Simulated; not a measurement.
Polarisabilities and homonuclear dispersion coefficients (atomic units). Method: scalar-relativistic Kohn-Sham, PBE, spin-polarised, spherical densities, finite nucleus; open shells are filled with parallel spins first (spin-orbit coupling, left out, can overturn this in heavy ions); Fermi nuclear charge, rms radius of each element as measured or else 0.836 A^(1/3) + 0.57 fm; computed with a radial shooting solver on a logarithmic mesh with Libxc functionals. Response by self-consistent Sternheimer equations with the Hartree and adiabatic LDA kernel, the relativistic mass of each level held fixed and spin-orbit coupling left out. For heavy and open-shell atoms this level of theory can miss by tens of per cent. "Uncoupled" leaves out the induced potential. Quadrupole and octupole values are given only where no p, d or f shell is open.

species       configuration  alpha1 (bohr^3)  alpha1, uncoupled  alpha2 (bohr^5)  alpha3 (bohr^7)     C6    C8  recommended alpha1
Hg+      [Xe] 4f14 5d10 6s1            18.70              33.36            98.79            977.9  141.1  3609                   -
Md            [Rn] 5f13 7s2            113.3              196.5                -                -   1558     -          109 +/- 20
S+             [Ne] 3s2 3p3            10.91              17.40                -                -  53.52     -                   -
Re        [Xe] 4f14 5d5 6s2            61.78              123.3                -                -  717.9     -            62 +/- 3
Tb             [Xe] 4f9 6s2            161.0              230.5                -                -   2453     -          170 +/- 20
Rn+                [Hg] 6p5            22.65              37.56                -                -  231.8     -                   -

Recommended values: Schwerdtfeger and Nagle, table of static dipole polarisabilities (2023 update), measured or computed.

Time and hardware: 6 timed runs behind this needed 0.51 to 2.7 s of wall time each (median 2.1 s), on one thread (processor not recorded).
